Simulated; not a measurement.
Candidate structures and what became of them. [trigermane]+. Multiplicity 2 throughout.

Start A:

```xyz
11

Ge     1.1509     1.4699     0.8335
Ge    -0.5931    -0.1466     0.7053
Ge    -0.7143    -1.3661    -1.3410
H      2.5288     0.8936     0.6794
H      1.0355     2.5132    -0.2399
H      1.1828     2.2393     2.1200
H     -1.9199     0.5068     0.9843
H     -0.4541    -1.1269     1.8492
H      0.3503    -0.9502    -2.3131
H     -2.0028    -1.1808    -2.0878
H     -0.5638    -2.8523    -1.1899
```
Charge +1, spin multiplicity 2.

Level of theory: PBE0/def2-TZVP, unrestricted as run.

|  | start | first stationary point | final structure | point group; torsions Ge1-Ge2-Ge3-H9, H4-Ge1-Ge2-Ge3 (°) | ΔE (kcal/mol) |
|---|---|---|---|---|---|
| A | torsions set: Ge1-Ge2-Ge3-H9 = 0 deg, H4-Ge1-Ge2-Ge3 = -60 deg | minimum | same bonds | C2; 47, -76 | 0.0 |
| B | flat 2D drawing taken as the geometry | saddle of order 2 or more | separated Ge2H5 + GeH3 (closest contact H···H 14.5 Å, total charge +1) | C2v | 100.2 |
| C | torsions set: Ge1-Ge2-Ge3-H9 = 180 deg, H4-Ge1-Ge2-Ge3 = 0 deg | minimum | same bonds | C2; -166, -47 | 0.0 |
| D | torsions set: Ge1-Ge2-Ge3-H9 = 120 deg, H4-Ge1-Ge2-Ge3 = 0 deg | minimum | same bonds | C2; 166, 48 | 0.0 |

ΔE is the electronic energy of the final structure above the lowest one found. Bonds are judged by distance (1.2 times the sum of covalent radii, 1.32 for bridging hydrogen, 1.5 where pieces are held stiffly; atoms across a flat four-ring of two O, N, S or halogen bridges, and doubly bridged s-block atoms, are not joined). A few starts can't show that the lowest structure is among them.
B: <S²> is 1.31 against 0.75 for a pure state, so the energy is that of a mixture of spin states.
B: The run stayed planar by symmetry and ended on the saddle, so its ΔE is not a dissociation energy to relaxed pieces. Which piece holds the charge and spin is not read from the run.
